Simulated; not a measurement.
Relaxation path of Mo3S2 (start arrangement: zigzag chain, atoms in the order Mo-Mo-S-Mo-S). Calculation: B3LYP (VWN5)-D3(BJ)/def2-TZVP with def2 ECPs, restricted.

```xyz
5

Mo    -0.5477     0.0000    -4.7647
Mo     0.8215     0.0000    -2.3823
S     -0.5477     0.0000     0.0000
Mo     0.8215     0.0000     2.3823
S     -0.5477     0.0000     4.7647
```
Charge 0, spin multiplicity 1.

Energy above the end point at the optimiser's evaluations (trial steps that it rejected included):

```
evaluation | kcal/mol
        1 | ############################## 233.29
        3 | ######### 73.76
        4 | ######## 60.43
        6 | ## 18.89
        7 | ## 13.70
        9 | # 8.48
       10 | # 5.40
       12 |  1.92
       13 |  0.87
       15 |  0.23
       16 |  0.00
       18 |  0.00
```

Distances along the way (Å):

| evaluation | Mo2–Mo4 |
|---|---|
| 1 | 4.76 |
| 4 | 5.08 |
| 7 | 4.34 |
| 11 | 3.17 |
| 14 | 2.95 |
| 18 | 2.96 |

Outcome: the atoms rearrange to a network that is planar, 5 bonds (1 Mo with 1 neighbour, 2 Mo with 3 neighbours, 1 S with 1 neighbour, 1 S with 2 neighbours); first-order saddle, 89i cm⁻¹ (Cs). Spin–orbit coupling is left out, which matters for heavy atoms. The multiplicity was held at 1; other spin states were not compared, and one may lie lower. The symmetry of the start probably held the run here. Following the imaginary mode down leads 63.6 kcal/mol lower, to a minimum (three-dimensional, 6 bonds (1 Mo with 2 neighbours, 1 Mo with 3 neighbours, 1 Mo with 4 neighbours, 1 S with 1 neighbour, 1 S with 2 neighbours); C1). Another start of this set ends 9.35 kcal/mol lower than that end (three-dimensional, 8 bonds (1 Mo with 3 neighbours, 2 Mo with 4 neighbours, 1 S with 2 neighbours, 1 S with 3 neighbours); Cs).
